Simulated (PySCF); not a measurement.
**Bonding in `FC(F)(F)O[C@H]1C=NCC1`**

Compound: C₅H₆F₃NO.
Numbering: `[F:1][C:2]([F:3])([F:4])[O:5][C@H:6]1[CH:7]=[N:8][CH2:9][CH2:10]1` (hydrogens: H11 on C6; H12 on C7; H13, H14 on C9; H15, H16 on C10)

Structure used (GFN2-xTB), in Å, numbered top down from 1:
```xyz
16
C5H6F3NO angstrom
F      2.8457    0.0582   -0.8569
C      2.3178    0.5408    0.2868
F      1.9307    1.7955   -0.0197
F      3.3129    0.6457    1.1570
O      1.3637   -0.2109    0.7876
C      0.2000   -0.3875   -0.0498
C     -0.5742   -1.6046    0.4233
N     -1.7953   -1.4173    0.6331
C     -2.1563   -0.0477    0.3813
C     -0.8456    0.7259    0.1005
H      0.5343   -0.5300   -1.0850
H     -0.1041   -2.5623    0.5621
H     -2.7039    0.3299    1.2461
H     -2.8344   -0.0306   -0.4751
H     -0.9170    1.3502   -0.7863
H     -0.5820    1.3536    0.9510
```

Bond orders from the PBE0/pcSseg-1 density (PySCF). Isolated species at its GFN2-xTB geometry (one conformer only).

Problem. Where do the orders between heavy atoms depart from those drawn in the SMILES?

Solution. The largest departure is 0.211, at O5–C6 (drawn single, 0.789). Drawn single, order above 1.12: C2–O5 (1.140). Drawn single, order below 0.88: O5–C6 (0.789).

Problem. Give the Mayer order of every bond, beside its length.

Solution. 
```csv
bond,drawn as,length (Å),Mayer order
F1–C2,single,1.349,0.987
C2–F3,single,1.348,0.987
C2–F4,single,1.326,1.064
C2–O5,single,1.314,1.140
O5–C6,single,1.445,0.789
C6–C7,single,1.518,0.975
C7–N8,double,1.253,1.956
N8–C9,single,1.439,1.003
C9–C10,single,1.548,1.014
C10–C6,single,1.535,1.028
C6–H11,single,1.097,0.918
C7–H12,single,1.076,0.964
C9–H13,single,1.091,0.946
C9–H14,single,1.092,0.937
C10–H15,single,1.087,0.946
C10–H16,single,1.089,0.938
```

Bonds between the same two heavy elements. C–F: lowest F1–C2 and C2–F3 (0.987, 1.349 Å), highest C2–F4 (1.064, 1.326 Å). C–O: lowest O5–C6 (0.789, 1.445 Å), highest C2–O5 (1.140, 1.314 Å). C–C: lowest C6–C7 (0.975, 1.518 Å), highest C10–C6 (1.028, 1.535 Å); in 2 of the 3 pairs the longer bond (by over 0.003 Å) has the higher order (by 0.02 or more). C–N: lowest N8–C9 (1.003, 1.439 Å), highest C7–N8 (1.956, 1.253 Å). Bonds named together lie within 0.004.

Problem. Sum the orders of all bonds at each heavy atom with more than one neighbour and set the sums beside the valence in the SMILES.

Solution. C2 4.178 (drawn 4), O5 1.929 (drawn 2), C6 3.710 (drawn 4), C7 3.895 (drawn 4), N8 2.959 (drawn 3), C9 3.900 (drawn 4), C10 3.926 (drawn 4). Orders between atoms that aren't bonded are not in these sums.

For a closed shell the Mayer order of atoms A and B is Σ (PS)μν (PS)νμ over the basis functions μ on A and ν on B, with P the density and S the overlap matrix.

Cost: the PBE0/pcSseg-1 NMR shielding run behind this (16 atoms in its input) took 35 s (wall time) on one thread of Arm Neoverse V1, with a peak memory of 0.87 GiB. The host was shared, so the time is rough.
